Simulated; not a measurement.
The numbers below are computed, except where a source is named.
All-electron atom: Cr+ in [Ar] 3d5.

Code: a radial shooting solver on a logarithmic mesh with Libxc functionals. Model: scalar-relativistic Kohn-Sham, SCAN, spin-polarised, spherical densities, finite nucleus; open shells are filled with parallel spins first; meta-GGA in the generalised Kohn-Sham scheme; Fermi nuclear charge, rms radius 3.6452 fm.

Energy parts (eV):
| part | energy |
|---|---|
| total | -28593.961 |
| kinetic | 28884.919 |
| electron-nucleus | -68093.391 |
| Hartree | 11950.540 |
| exchange-correlation | -1336.028 |

Orbitals (lengths in bohr, moments of r in powers of bohr; <r^-3> diverges for s and p1/2; r(max) is where P^2 peaks):
| orbital | occ. | eigenvalue (eV) | <r^-3> | <r> | r(max) | <1/r> |
|---|---|---|---|---|---|---|
| 1s up | 1 | -5908.969 | - | 0.06357 | 0.04162 | 23.88 |
| 1s down | 1 | -5909.008 | - | 0.06357 | 0.04162 | 23.88 |
| 2s up | 1 | -682.1009 | - | 0.2927 | 0.2432 | 5.065 |
| 2s down | 1 | -679.8336 | - | 0.2920 | 0.2429 | 5.077 |
| 2p up | 3 | -572.6433 | 361.9 | 0.2600 | 0.1979 | 4.950 |
| 2p down | 3 | -570.9538 | 363.7 | 0.2592 | 0.1976 | 4.962 |
| 3s up | 1 | -85.2612 | - | 0.9031 | 0.7785 | 1.559 |
| 3s down | 1 | -79.3841 | - | 0.9068 | 0.7782 | 1.551 |
| 3p up | 3 | -55.4740 | 42.32 | 0.9677 | 0.8011 | 1.419 |
| 3p down | 3 | -49.6542 | 41.61 | 0.9725 | 0.8018 | 1.410 |
| 3d up | 5 | -11.0206 | 2.982 | 1.369 | 0.8438 | 1.008 |

The highest occupied level is 3d up at -11.021 eV. Summed over all electrons, <r^2> = 21.82 bohr^2, which gives a Langevin (diamagnetic) susceptibility term of -17.3 x 10^-6 cm^3/mol. For comparison, the ionisation energy in NIST's Atomic Spectra Database is 16.486 eV (measured). In exact Kohn-Sham theory the highest level is minus the ionisation energy, but local and semilocal functionals leave it too shallow, through self-interaction and a potential that decays too fast; potentials with the right tail come closer. The spin density at the nucleus is -1.306 e/bohr^3 (1s 0.019, 2s -2.263, 3s 0.938). Spin moment in Bohr magnetons: 5. The density falls to 0.001 e/bohr^3 at r = 3.52 bohr.

Time and hardware: the calculation behind this needed 0.21 s on one thread (processor not recorded).
